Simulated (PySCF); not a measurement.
## Unknown compound

The spectra below were simulated for a compound C5H10O3.

1H NMR (300 MHz, computed): δ 3.85 (s, 3H), 3.61 (t, 2H), 3.56 (s, 3H), 2.68 (t, 2H).

13C{1H} NMR (computed): δ 178.8 (C), 72.9 (CH2), 61.6 (CH3), 53.6 (CH3), 37.5 (CH2).

Level of theory: structure optimised with GFN2-xTB, shieldings: GIAO PBE0/pcSseg-1, in PySCF 2.14 (non-relativistic Hamiltonian, averaged over atoms made equivalent by symmetry, fast rotation or ring inversion, one conformer, in vacuum).

References, each an isolated molecule treated in the same way: TMS for 1H, 13C.

**Question.** Choose the structure that fits.
A. CCCOC(=O)OC
B. COCCC(=O)OC
C. COCOCC(C)=O
D. CO[C@H](C)OC(C)=O

**Answer.** B. 

Rings plus π bonds: 1 (no ring in the answer). 5 carbon signals for 5 carbons: no two carbons are equivalent. Carbon types of the structure: 1 × C, 2 × CH2, 2 × CH3, which accounts for all hydrogens. δC 178.8: ester carbonyl carbon; lone-pair donation from the attached heteroatom keeps it upfield of a ketone carbonyl. δC 72.9: sp3 CH2 bonded to O; the inductive effect lowers its shielding. δC 61.6, 53.6: methyl carbon bonded to O; deshielded by the electronegative neighbour. δC 37.5: sp3 CH2 α to a carbonyl; α to the electron-withdrawing carbonyl group. δH 2.68: hydrogen on an sp3 CH2 α to a carbonyl; α to C=O.

The others: COCOCC(C)=O has carbons computed at 214.8, 98.7, 75.5, 56.5, 22.7; CO[C@H](C)OC(C)=O has carbons computed at 176.7, 97.3, 59.1, 23.4, 23.4, with a different DEPT pattern; CCCOC(=O)OC has carbons computed at 163.7, 73.5, 56.3, 25.7, 11.2.

Shifts are as computed. Against solution values, carbons near 30 ppm lie about +3 ppm off and those near 130 ppm about +5 ppm (rms about the fit 2.1 ppm; single classes can miss by 10 ppm). Of 1328 compounds with measured shifts, 309 miss one by over three times the rms of a fit or turn the order of signals round; such compounds aren't used in these exercises. Signals without a measured value on file couldn't be tested in this way; 1H shifts scatter by 0.2 ppm about their fit, and single ones miss by 0.5 ppm. No couplings were computed; multiplicities are counted from neighbouring protons, with m where these are inequivalent, close in shift, in a saturated or five-membered ring or joined by F or P, and br s for small geminal =CH2 splittings.

Cost: 4 timed runs behind this (PBE0/pcSseg-1 NMR shielding; inputs of 18 atoms) took 24 to 43 s of wall time each, on one thread of Arm Neoverse N1 or Arm Neoverse V1 (where recorded). Some hosts were shared, so the times are rough.
